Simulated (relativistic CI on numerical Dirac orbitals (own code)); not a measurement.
## Pa2+: what numerical and physical settings do to a radial Dirac CI calculation

Reference input:

```
atom Pa  Z=91  charge=2  electrons=89
nucleus A=231  rms_radius_fm=5.6995
hamiltonian dirac-coulomb  breit=on  qed=on  c_scale=1
orbitals kli  potential=per-configuration
slater_scale 1
correlation none
mixing on
grid step=0.0125 r_max=107.9
scf mixing=0.4 start=green max_iterations=150 tolerance=2e-08 node_fill=0.05
configurations
  [Rn] 5f2 6d
  [Rn] 5f 6d2
  [Rn] 5f3
  [Rn] 6d3
  [Rn] 5f 7s2
end
```

Computed lowest total energy -27212.25834 Ha, first excitation 2946.3 cm⁻¹, 67 SCF steps. Runs with settings changed; * marks those that are bad on purpose (the QED terms keep the true α when c is scaled):

| Changed | Outcome | Lowest level | ΔE (Ha) | First excitation (cm⁻¹) | SCF steps | Message |
| --- | --- | --- | --- | --- | --- | --- |
| iteration limit 30, nuclear radius 6.2695 fm, Slater scale 0.6 | converged | 5f2 6d 4K_11/2 | 2.32 | 2293.3 | 67 |  |
| nuclear radius 7.4094 fm | converged | 5f2 6d 4K_11/2 | 7.16 | 2946.5 | 67 |  |
| grid step 0.03, iteration limit 30, SCF tolerance 0.0001 | converged | 5f2 6d 4K_11/2 | 0.000596 | 2946.3 | 48 |  |
| speed of light × 10 | converged | 5f3 4I°_9/2 | 2200 | 33.6 | 59 |  |
| charge 1 * | refused |  |  |  | 0 | configuration [Rn] 5f2 6d has 89 electrons, the ion has 90 |
| grid step 0.6 * | refused |  |  |  | 0 | the grid has 31 points, outside 40 to 4096 |

With so few configurations and no correlation, terms lie too far apart (by 10 to 50 % near neutrality), their order can be wrong, and levels of other configurations are missing.
